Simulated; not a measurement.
Values are calculated unless marked as measured or tabulated.
The carbon ion C2+, 4 electrons, occupied as [He] 2s2 (the NIST ground configuration). Code: a radial shooting solver on a logarithmic mesh with Libxc functionals. Model: non-relativistic Kohn-Sham, PBE, spin-polarised, spherical densities, point nucleus.

Unscreened Slater integrals over Kohn-Sham orbitals (hartree). They are taken over the spin-up orbitals. Empty in this configuration: 2p.

| integral | value |
|---|---|
| F0(2s,2s) | 0.66429 |
| F0(2s,1s) | 0.93130 |
| G0(2s,1s) | 0.075028 |
| F0(2s,2p) | 0.67442 |
| G1(2s,2p) | 0.41434 |
| F0(1s,1s) | 3.4908 |
| F0(1s,2p) | 0.96125 |
| G1(1s,2p) | 0.11483 |
| F0(2p,2p) | 0.69133 |
| F2(2p,2p) | 0.32444 |

Run time: the calculation behind this took 1.7 s on one thread (processor not recorded).
